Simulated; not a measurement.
Two isomers of C2H9BSSi: A = `BC(C)[SiH2]S`, B = `CBC[SiH2]S`.

Program: an electronic-structure code. Geometries: PBE0-D4/def2-TZVP. ΔE: electronic, gas phase. CBS: MP2 limit from def2 TZ/QZ plus the TZ coupled-cluster correction, frozen cores. DFT in def2-TZVPP. B3LYP here is the variant with VWN-RPA as its local correlation; programs differ in this. One conformer a species, not always the lowest.

A:

```xyz
14

B     0.111    0.824    1.474
C    -0.515    0.009    0.341
C    -0.754   -1.486    0.535
Si    0.902    0.331   -0.906
S     0.517    1.965   -2.222
H     0.084    2.021    1.447
H     0.722    0.275    2.349
H    -1.358    0.517   -0.141
H     0.119   -1.970    0.978
H    -1.593   -1.653    1.216
H    -0.980   -2.002   -0.402
H     1.130   -0.937   -1.647
H     2.169    0.716   -0.226
H    -0.554    1.390   -2.797
```

B:

Z-matrix (Å, degrees):
```
C
B 1 1.559
H 1 1.098 2 108.2
H 1 1.095 2 110.8 3 -114.4
H 1 1.092 2 115.5 3 121.1
C 2 1.552 1 123.0 3 -117.0
H 2 1.202 1 118.3 3 63.8
Si 6 1.878 2 106.8 1 -80.8
H 6 1.097 2 113.5 1 33.1
H 6 1.093 2 114.7 1 160.2
S 8 2.145 6 112.4 2 -38.3
H 8 1.487 6 110.1 2 -162.4
H 8 1.484 6 110.9 2 76.4
H 11 1.344 8 94.9 6 -54.9
```

Problem. Which is lower in electronic energy at CCSD(T)/CBS, and by how much? (Estimate.)

Solution. The calculation gave: B, by 65.6 kJ/mol.

Problem. Give E(B) − E(A) in kJ/mol with LDA (SPW92), PBE-D4, B3LYP-D4, CCSD(T)/def2-TZVPP, CCSD/def2-TZVPP, r2SCAN-D4, PBE0-D4. (An estimate is asked.)

Solution. The calculation gave: LDA (SPW92) -64.2, PBE-D4 -65.6, B3LYP-D4 -68.6, CCSD(T)/def2-TZVPP -65.1, CCSD/def2-TZVPP -66.7, r2SCAN-D4 -70.0, PBE0-D4 -67.3. None reverses the order clearly.

Problem. Does the order hold for the free energy at 298.15 K (harmonic terms from PBE0-D4)? (Estimate.)

Solution. The program gave: Yes: G(B) − G(A) = -68.0 kJ/mol, for one conformer each. Modes under 60 cm⁻¹, often nearly free rotors, make the harmonic entropy too high.

Largest T1 diagnostic: 0.011.

Leaving LDA and LC-ωPBE aside and taking each functional with its dispersion term where it has one, the values, not all of them listed here, spread over 9.8 kJ/mol, from B97M-V to revPBE-D4. In def2-TZVPP, CCSD(T) changes the Hartree–Fock value by +6.6 kJ/mol (the triples alone add +1.5 kJ/mol) and MP2 changes it by +6.1 kJ/mol.

Wall-clock times of runs on species here (14 atoms): revPBE-D4/def2-TZVPP single point (2 runs), 1.8 to 3.2 s each; LC-wPBE/def2-TZVPP single point (2 runs), 2.4 to 4.1 s each; r2SCAN-D4/def2-TZVPP single point (2 runs), 3.5 to 8 s each; B3LYP-D4/def2-TZVPP single point (2 runs), 4.3 to 8.5 s each; PBE0-D4/def2-TZVP relaxation (2 runs), 38 to 69 s each; CCSD(T)/def2-TZVPP single point (2 runs), 3 to 17 min each. They ran on 4 threads of Arm Neoverse V2 (where recorded). Some hosts were shared, and the program was a development build.
